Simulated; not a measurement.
The first iterations of a band of CH$_{4}$BCl$_{3}$O (10 atoms, charge 0, multiplicity 1).

Computed with an electronic-structure code, RKS PBE/def2-SVP.

| Quantity | Value |
| --- | --- |
| movable images | 7 |
| climbing image | yes |
| spring | 5.0 eV/Å² |
| optimiser | lbfgs |
| start path | through a guess of the saddle point |
| force threshold | 0.03 eV/Å |
| iteration limit | 60 |
| end points | relaxed |
| largest step | 0.02 Å |

Initial state:

```xyz
10
Properties=species:S:1:pos:R:3
B -0.568 0.151 -1.209
Cl 0.437 0.499 -2.699
Cl -1.558 -1.369 -1.254
Cl -1.456 1.618 -0.567
H 1.360 0.458 -0.329
O 0.635 -0.174 -0.123
C 0.346 -0.264 1.297
H -0.429 -1.044 1.391
H -0.038 0.703 1.675
H 1.271 -0.576 1.817
```

Final state:

```xyz
10
Properties=species:S:1:pos:R:3
B -1.412 -0.350 -0.514
Cl 2.578 0.608 -1.746
Cl -1.837 -0.615 -2.201
Cl -2.657 -0.385 0.742
H 1.364 0.223 -1.431
O -0.109 -0.116 -0.223
C 0.409 0.115 1.095
H -0.202 0.863 1.637
H 1.443 0.487 0.968
H 0.423 -0.831 1.673
```

| iteration | highest image above the first end (eV) | largest band force component (eV/Å) |
| --- | --- | --- |
| 1 | 4.028 | 9.860 |
| 2 | 3.168 | 7.733 |
| 3 | 2.317 | 6.491 |
| 4 | 1.775 | 5.087 |
| 5 | 1.369 | 4.474 |
| 6 | 1.039 | 3.446 |
| 7 | 0.847 | 3.066 |
| 8 | 0.702 | 2.305 |
| 9 | 0.577 | 2.016 |
| 10 | 0.575 | 1.428 |
| 11 | 0.574 | 1.152 |
| 12 | 0.576 | 0.822 |
| 13 | 0.579 | 0.682 |
| 14 | 0.584 | 0.552 |
| 15 | 0.590 | 0.487 |
| 16 | 0.593 | 0.472 |
| 17 | 0.601 | 0.421 |
| 18 | 0.609 | 0.398 |
| 19 | 0.618 | 0.378 |
| 20 | 0.626 | 0.357 |

Question: Does the band converge within its limit, and where does its top end?

Answer: The run ended unconverged. It ended after 60 iterations with the highest image 0.626 eV above the first end. The band didn't meet its force threshold, so its energies are provisional: the largest band force was still 0.06 eV/Å, and over the last iterations the top stayed at 0.63 eV. The orbitals stay closed-shell, which can raise the energy where a bond breaks towards radicals; this wasn't checked here.

Time of the run: 7.5 min on 2 threads of Intel(R) Xeon(R) 6975P-C (Granite Rapids), on a shared host, peak memory 0.18 GiB.
